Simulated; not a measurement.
Fm III, configuration [Rn] 5f11.5 7p0.5 (fractional occupations, a model configuration).

Method: scalar-relativistic Kohn-Sham, PBE, spin-unpolarised, spherical densities, finite nucleus; Fermi nuclear charge, rms radius 5.89 fm (estimated from 0.836 A^(1/3) + 0.57 fm); computed with a radial shooting solver on a logarithmic mesh with Libxc functionals.

Energy parts (eV):
| part | energy |
|---|---|
| total | -944012.65 |
| kinetic | 1153378.11 |
| electron-nucleus | -2427910.33 |
| Hartree | 345481.10 |
| exchange-correlation | -14961.52 |

Orbitals (lengths in bohr, moments of r in powers of bohr; r(max) is where P^2 peaks; r(90%) holds 90 % of the orbital's charge):
| orbital | occ. | eigenvalue (eV) | r(max) | <1/r> | r(90%) | <r^2> |
|---|---|---|---|---|---|---|
| 1s | 2 | -142578.3 | 0.006920 | 143.7 | 0.0225 | 0.0002050 |
| 2s | 2 | -27567.08 | 0.04225 | 33.95 | 0.0790 | 0.003027 |
| 2p | 6 | -22165.08 | 0.03708 | 26.91 | 0.0789 | 0.002844 |
| 3s | 2 | -7154.344 | 0.1203 | 12.40 | 0.191 | 0.01943 |
| 3p | 6 | -5682.774 | 0.1253 | 10.45 | 0.204 | 0.02161 |
| 3d | 10 | -4565.729 | 0.1029 | 9.593 | 0.193 | 0.01814 |
| 4s | 2 | -1920.793 | 0.2669 | 5.436 | 0.399 | 0.08808 |
| 4p | 6 | -1441.728 | 0.2895 | 4.666 | 0.439 | 0.1054 |
| 4d | 10 | -1016.107 | 0.2919 | 4.208 | 0.464 | 0.1139 |
| 4f | 14 | -585.6729 | 0.2496 | 3.869 | 0.467 | 0.1077 |
| 5s | 2 | -454.9257 | 0.5430 | 2.516 | 0.798 | 0.3591 |
| 5p | 6 | -301.3017 | 0.6083 | 2.136 | 0.913 | 0.4641 |
| 5d | 10 | -155.6009 | 0.6778 | 1.795 | 1.08 | 0.6262 |
| 5f | 11.5 | -23.5929 | 0.8221 | 1.232 | 1.74 | 1.440 |
| 6s | 2 | -78.2619 | 1.138 | 1.066 | 1.77 | 1.735 |
| 6p | 6 | -42.7573 | 1.387 | 0.8192 | 2.28 | 2.793 |
| 7p | 0.5 | -11.3169 | 3.770 | 0.2969 | 5.98 | 19.49 |

The highest occupied level is 7p at -11.317 eV. Summed over all electrons, <r^2> = 60.12 bohr^2, which gives a Langevin (diamagnetic) susceptibility term of -47.6 x 10^-6 cm^3/mol.

Cost: the run behind this took 0.17 s of wall time on one thread (processor not recorded).
